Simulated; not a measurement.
C3H6O2Si (`[SiH3]C1OC=CO1`). Total charge 0; spin multiplicity 1.

```xyz
12

Si    0.2630    0.2908    1.9694
C    -0.2079    0.4695    0.1325
O    -1.0528   -0.6014   -0.2823
C    -0.6704   -0.8219   -1.5872
C     0.4934   -0.2384   -1.8286
O     0.9490    0.4031   -0.6979
H     0.9565   -1.0044    2.1640
H     1.1510    1.4213    2.3400
H    -0.9790    0.3466    2.7805
H    -0.7314    1.4177   -0.0975
H    -1.2991   -1.4499   -2.1947
H     1.1276   -0.2330   -2.6983
```

What are the harmonic wavenumbers in cm⁻¹ at PBE0-D4/def2-TZVP (finite differences of forces, unscaled)? (Best estimate.)

The program gave: 119, 122, 185, 321, 518, 522, 615, 709, 729, 793, 824, 893, 905, 934, 939, 977, 1021, 1063, 1121, 1198, 1310, 1335, 1366, 1696, 2236, 2246, 2258, 2910, 3291, 3317.

Is this a minimum?

Yes, all 30 modes are real.

Give the ideal-gas thermochemistry at 298.15 K and 1 bar (rigid rotor, harmonic oscillator; point group Cs, symmetry number 1).

Zero-point energy 218.2 kJ/mol; H(298) − E = 237.7 kJ/mol; entropy 334.8 J/(mol·K), of which translation 166.6, rotation 112.4, vibration 55.8; G(298) − E = 137.9 kJ/mol.

Wall-clock times of runs on this molecule (12 atoms): PBE0-D4/def2-TZVP relaxation, 22 s; PBE0-D4/def2-TZVP vibrational analysis, 2.4 min. They ran on 4 threads of Intel Xeon Platinum 8581C. The hosts were shared with other jobs. The program was a development build.
